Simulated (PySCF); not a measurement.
Al2(mu-NH2)2(H)4 (Al₂H₈N₂), SMILES [NH2][AlH2].[AlH2][NH2] (of the two monomers; the molecule is their bridged dimer), neutral, multiplicity 1.

The structure is a stationary point at B3LYP-D3(BJ)/def2-SVP. The isomer is the one that the SMILES or the coordinates give; other isomers of the formula were not compared.

These are TDA-ωB97X/def2-SVPD (PySCF) values and carry that method's errors.

Vertical excitations. Gas-phase values at a fixed geometry. State labels are in the subgroup D2h.

Computed excitation energies, oscillator strengths and character:
```csv
state,symmetry,energy (eV),λ (nm),f,main pairs
S1,B1g,7.15,173,0.000,"HOMO→LUMO+1 73 %, HOMO−1→LUMO+4 22 %"
S2,Au,7.18,173,0.000,"HOMO−1→LUMO+1 72 %, HOMO→LUMO+4 23 %"
S3,B3g,7.32,169,0.000,HOMO−2→LUMO+1 89 %
S4,B2g,7.53,165,0.000,"HOMO−1→LUMO 61 %, HOMO−1→LUMO+3 20 %, HOMO→LUMO+8 10 %"
S5,B3u,7.63,162,0.279,"HOMO→LUMO 71 %, HOMO→LUMO+3 17 %"
S6,B1u,7.80,159,0.128,"HOMO−2→LUMO 78 %, HOMO−2→LUMO+3 14 %"
S7,B2g,8.28,150,0.000,"HOMO→LUMO+2 39 %, HOMO−1→LUMO+3 22 %, HOMO−1→LUMO 16 %, HOMO−2→LUMO+6 14 %"
S8,B3u,8.36,148,0.056,"HOMO−1→LUMO+2 46 %, HOMO→LUMO+3 32 %, HOMO→LUMO 10 %"
S9,B1u,8.63,144,0.001,"HOMO−2→LUMO+3 38 %, HOMO−4→LUMO+1 32 %, HOMO−2→LUMO+5 10 %, HOMO−1→LUMO+6 6 %"
S10,B2u,8.91,139,0.463,"HOMO−2→LUMO+4 64 %, HOMO−3→LUMO+1 28 %"
T1,B1g,6.85,181,0,"HOMO→LUMO+1 69 %, HOMO−1→LUMO+4 22 %"
T2,Au,6.87,180,0,"HOMO−1→LUMO+1 68 %, HOMO→LUMO+4 23 %"
T3,B3g,7.09,175,0,HOMO−2→LUMO+1 84 %
T4,B2g,7.27,170,0,"HOMO−1→LUMO 39 %, HOMO−1→LUMO+3 30 %, HOMO→LUMO+8 17 %"
```
Triplets are in the Tamm–Dancoff approximation.
